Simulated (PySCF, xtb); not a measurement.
**CH7B2O+: 4 structures ranked**

4 gas-phase structures of CH7B2O+, found in a search over its isomers (lower ones may exist). Each was relaxed with GFN2-xTB:

A. `BC[OH+]B`, a singlet
B. `B[OH+]BC`, a singlet
C. a singlet given by its coordinates
D. `B[O+](B)C`, a singlet

C (Å):

```xyz
11

C    -1.3636    0.2351   -1.8254
B    -1.6087    0.3872   -0.2834
B     0.7011    0.5704   -0.7280
O    -0.3918    0.5739    0.2841
H    -2.5980    0.3578    0.3317
H    -0.1931    0.7011    1.2213
H     1.1384    1.6210   -1.0006
H     1.3400   -0.4086   -0.7758
H    -0.2558    0.3367   -1.9884
H    -1.6522   -0.7310   -2.2392
H    -1.8405    0.9957   -2.4434
```

Close contacts (Å): C1–B2 1.57, B2–O4 1.36, B3–O4 1.49, C1–H9 1.12, C1–H10 1.09, C1–H11 1.09, B2–H5 1.17, B3–H7 1.17, B3–H8 1.17, B3–H9 1.60, O4–H6 0.97.

**Question.** Estimate their order in r2SCAN-D4/def2-SVP energy at these geometries, lowest first.

**Answer.** Calculated order at r2SCAN-D4/def2-SVP: B (0.0), C (53.9), D (117.4), A (193.0) kJ/mol.

Energies above the lowest of each column, in kJ/mol; the last columns are at PBE0-D3(BJ)/def2-SVP geometries and were run for some of them only (a dash: not run or not comparable):

```tsv
structure	GFN2-xTB	HF/STO-3G	r2SCAN-D4/def2-SVP	PBE0-D3(BJ)/def2-SVP	CCSD(T)/def2-SVP + ΔMP2/def2-TZVPP
B	0.0	0.0	0.0	0.0	0.0
C	41.6	99.9	53.9	49.6	58.1
D	25.5	60.6	117.4	112.2	91.7
A	143.7	180.9	193.0	–	–
```

Every level run on B puts it lowest or level with the lowest. Some further structures that were screened fall inside this span and aren't listed. Flexible structures stand in one conformer each, not always the lowest. Frequencies (PBE0-D3(BJ)/def2-SVP) were run for B, C, D alone. ΔMP2 is the change of the MP2 energy from the smaller to the larger basis.

Over these structures GFN2-xTB departs from r2SCAN-D4/def2-SVP by 32.2 kJ/mol on average once a common shift is removed. The r2SCAN-D4/def2-SVP energy: about 10 s on a shared host (PySCF 2.14.0).

Hardware for the timed runs behind this: 2 threads of Intel Xeon Platinum 8259CL (Skylake/Cascade Lake). The machines were shared with other jobs.
